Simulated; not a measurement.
Hs III, configuration [Rn] 5f14 6d4.5 7s1 7p0.5 (fractional occupations, a model configuration). Method: scalar-relativistic Kohn-Sham, PBEsol, spin-polarised, spherical densities, finite nucleus; open shells are filled with parallel spins first (spin-orbit coupling, left out, can overturn this in heavy ions); Fermi nuclear charge, rms radius 5.97 fm (estimated from 0.836 A^(1/3) + 0.57 fm); computed with a radial shooting solver on a logarithmic mesh with Libxc functionals.

X-ray form factor f0, the Fourier transform of the density (f0(0) = 106):

| sin(theta)/lambda (1/angstrom) | f0 (electrons) |
|---|---|
| 0.05 | 104.847 |
| 0.1 | 101.726 |
| 0.15 | 97.381 |
| 0.2 | 92.510 |
| 0.25 | 87.555 |
| 0.3 | 82.745 |
| 0.4 | 73.908 |
| 0.5 | 66.279 |
| 0.6 | 59.831 |
| 0.8 | 49.857 |
| 1 | 42.674 |
| 1.25 | 36.145 |
| 1.5 | 31.149 |
| 2 | 23.310 |

Timing: the calculation behind this took 0.34 s on one thread (processor not recorded).
